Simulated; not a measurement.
Values are calculated unless marked as measured or tabulated.
All-electron atom: Sg IV in [Rn] 5f14 6d3 (the NIST ground configuration). Level of theory: Dirac Kohn-Sham, PBE, spin-unpolarised, spherical densities, finite nucleus; open shells are shared between the two j in proportion to 2j + 1; Fermi nuclear charge, rms radius 5.97 fm (estimated from 0.836 A^(1/3) + 0.57 fm) (a radial shooting solver on a logarithmic mesh with Libxc functionals).

Unscreened Slater integrals over Kohn-Sham orbitals (cm^-1). Large and small components are both included.

F0(6d5/2,6d5/2): 97704
F2(6d5/2,6d5/2): 52417
F4(6d5/2,6d5/2): 35077
F0(6d5/2,6d3/2): 100240
F2(6d5/2,6d3/2): 53609
G2(6d5/2,6d3/2): 53410
G4(6d5/2,6d3/2): 35760
F0(6d5/2,5f7/2): 121750
F2(6d5/2,5f7/2): 36000
F4(6d5/2,5f7/2): 17999
G1(6d5/2,5f7/2): 14611
G3(6d5/2,5f7/2): 12227
G5(6d5/2,5f7/2): 9588.2
F0(6d5/2,5f5/2): 122130
F2(6d5/2,5f5/2): 35060
F4(6d5/2,5f5/2): 17268
G1(6d5/2,5f5/2): 13274
G3(6d5/2,5f5/2): 11358
G5(6d5/2,5f5/2): 8971.4
F0(6d3/2,6d3/2): 103050
F2(6d3/2,6d3/2): 55220
F0(6d3/2,5f7/2): 127650
F2(6d3/2,5f7/2): 39995
G3(6d3/2,5f7/2): 14600
G5(6d3/2,5f7/2): 11346
F0(6d3/2,5f5/2): 128090
F2(6d3/2,5f5/2): 39005
G1(6d3/2,5f5/2): 16392
G3(6d3/2,5f5/2): 13594
F0(5f7/2,5f7/2): 227560
F2(5f7/2,5f7/2): 114410
F4(5f7/2,5f7/2): 75481
F6(5f7/2,5f7/2): 55756
F0(5f7/2,5f5/2): 230570
F2(5f7/2,5f5/2): 115920
F4(5f7/2,5f5/2): 76508
G2(5f7/2,5f5/2): 115650
G4(5f7/2,5f5/2): 76359
G6(5f7/2,5f5/2): 56426
F0(5f5/2,5f5/2): 233690
F2(5f5/2,5f5/2): 117600
F4(5f5/2,5f5/2): 77681

Timing: the run behind this took 0.2 s of wall time on one thread (processor not recorded).
